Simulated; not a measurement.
The vanadium ion V3+, configuration [Ne] 3s2 3p4 3d2 4s2 (not the ground configuration). Calculated with a radial shooting solver on a logarithmic mesh with Libxc functionals: non-relativistic Kohn-Sham, LDA (Slater exchange, Perdew-Wang correlation), spin-polarised, spherical densities, point nucleus; open shells are filled with parallel spins first.

Local quantities along the radius. ELF = 1/(1 + alpha^2) is the electron localisation function; alpha = (tau - tau_W)/tau_unif compares the Pauli kinetic energy density with that of the uniform gas (summed over spins); 4 pi r^2 rho is in e/bohr; s = |grad rho|/(2 (3 pi^2)^(1/3) rho^(4/3)) is the reduced gradient; -r V(r) is the screened charge that the Kohn-Sham potential of spin up presents (atomic units).

r (bohr)	ELF	alpha	4 pi r^2 rho	s	-r V(r)
0.00539	1.000	0.01602	2.327	0.4005	22.59
0.006127	1.000	0.01677	2.906	0.4049	22.53
0.006963	1.000	0.01767	3.612	0.4100	22.47
0.007914	1.000	0.01875	4.467	0.4159	22.40
0.009067	1.000	0.02014	5.561	0.4231	22.31
0.01031	1.000	0.02176	6.787	0.4309	22.21
0.01171	0.999	0.02377	8.220	0.4400	22.11
0.01331	0.999	0.02627	9.868	0.4504	21.98
0.01513	0.999	0.02945	11.73	0.4625	21.85
0.0172	0.999	0.03354	13.79	0.4765	21.69
0.01954	0.998	0.03889	16.00	0.4928	21.52
0.02239	0.998	0.04653	18.45	0.5131	21.31
0.02545	0.997	0.05642	20.75	0.5353	21.09
0.02892	0.995	0.07019	22.91	0.5612	20.85
0.03287	0.992	0.08987	24.79	0.5911	20.58
0.03736	0.986	0.1187	26.23	0.6253	20.29
0.04246	0.974	0.1621	27.08	0.6639	19.96
0.04826	0.950	0.2290	27.24	0.7057	19.61
0.05529	0.895	0.3417	26.63	0.7504	19.20
0.06284	0.794	0.5092	25.42	0.7859	18.78
0.07142	0.634	0.7598	23.83	0.8025	18.32
0.08118	0.454	1.096	22.20	0.7820	17.83
0.09226	0.322	1.450	20.95	0.7074	17.31
0.1049	0.266	1.662	20.47	0.5814	16.75
0.1192	0.282	1.594	21.02	0.4409	16.17
0.1365	0.379	1.280	22.73	0.3317	15.51
0.1552	0.526	0.9484	25.07	0.2925	14.86
0.1764	0.674	0.6961	27.46	0.3076	14.19
0.2005	0.775	0.5383	29.12	0.3595	13.50
0.2278	0.828	0.4550	29.32	0.4362	12.80
0.259	0.843	0.4319	27.66	0.5332	12.10
0.2943	0.815	0.4763	24.24	0.6495	11.41
0.3372	0.702	0.6521	19.42	0.7867	10.68
0.3832	0.470	1.063	14.82	0.8927	10.01
0.4356	0.237	1.796	11.22	0.8825	9.356
0.495	0.154	2.342	9.230	0.6695	8.732
0.5626	0.211	1.933	8.840	0.3931	8.141
0.6395	0.423	1.167	9.434	0.2786	7.575
0.7268	0.662	0.7140	10.10	0.3232	7.028
0.8327	0.776	0.5374	10.06	0.4511	6.471
0.9464	0.781	0.5294	9.007	0.6060	5.982
1.076	0.706	0.6460	7.227	0.7838	5.537
1.222	0.527	0.9465	5.258	0.9682	5.138
1.389	0.300	1.529	3.604	1.100	4.789
1.579	0.170	2.208	2.506	1.083	4.492
1.795	0.167	2.237	1.904	0.9349	4.254
2.056	0.316	1.470	1.553	0.8666	4.061
2.337	0.619	0.7844	1.270	1.008	3.919
2.656	0.860	0.4037	0.9437	1.342	3.798
3.019	0.952	0.2242	0.6039	1.895	3.684
3.431	0.980	0.1421	0.3223	2.790	3.572
3.9	0.989	0.1056	0.1401	4.309	3.459
4.432	0.991	0.09303	0.04844	7.059	3.349
5.078	0.990	0.09818	0.01188	12.89	3.241
5.771	0.985	0.1232	0.002371	24.77	3.156
6.559	0.968	0.1830	0.0003464	52.40	3.091

On this mesh the ELF has minima near r = 0.10, 0.50, 1.8 bohr, which separate the shells, and maxima near 0.26 (0.84), 0.95 (0.78), 4.4 (0.99).

Self-consistent cycle (total energy in hartree, residual of the potential): 1: -934.823545, 4e+00; 2: -935.587879, 2e+00; 3: -935.952362, 1e-01; 4: -935.953507, 6e-02; 5: -935.953872, 8e-03; 6: -935.953886, 1e-03; 7: -935.953886, 1e-04; 8: -935.953886, 1e-05; 9: -935.953886, 5e-06; 10: -935.953886, 2e-06; 11: -935.953886, 6e-07; 12: -935.953886, 6e-09; 13: -935.953886, 4e-10.

Time and hardware: the run behind this took 0.17 s (wall time) on one thread (processor not recorded).
